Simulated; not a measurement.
Trial structure: H6S2Si2, drawn as S[SiH2][SiH2]S.

```xyz
10

Si    -1.2772    -0.5848     0.1298
Si     0.9486    -0.4193     0.1883
S      1.5044     1.6481     0.3371
S     -2.0252     0.4746    -1.5803
H     -1.6599    -2.0013     0.0361
H     -1.8425    -0.0005     1.3549
H      1.5130    -0.9915    -1.0428
H      1.4641    -1.1515     1.3545
H      2.8752     1.3303     0.3407
H     -1.5003     1.6958    -1.1182
```
Charge 0, spin multiplicity 1.

Method: PBE0/def2-TZVP, restricted.

After 15 energy evaluations the energy has fallen by 0.218 eV and the intended bonds are there. The end point (C1): minimum.

Final geometry:
```xyz
10

Si    -1.3394    -0.5656     0.1802
Si     0.9988    -0.4679     0.2563
S      1.4562     1.6185     0.4957
S     -2.0364     0.5641    -1.5000
H     -1.8103    -1.9559    -0.0490
H     -1.9143    -0.0787     1.4641
H      1.5797    -0.9638    -1.0187
H      1.5548    -1.2763     1.3761
H      2.7247     1.5224     0.0639
H     -1.2136     1.6031    -1.2686
```

Another start of this set ends 0.65 eV lower at this level ([SiH3]S[SiH2]S; C1). Bonds are judged by distance (1.2 times the sum of covalent radii, 1.32 for bridging hydrogen, 1.5 where pieces are held stiffly; atoms across a flat four-ring of two O, N, S or halogen bridges, and doubly bridged s-block atoms, are not joined).
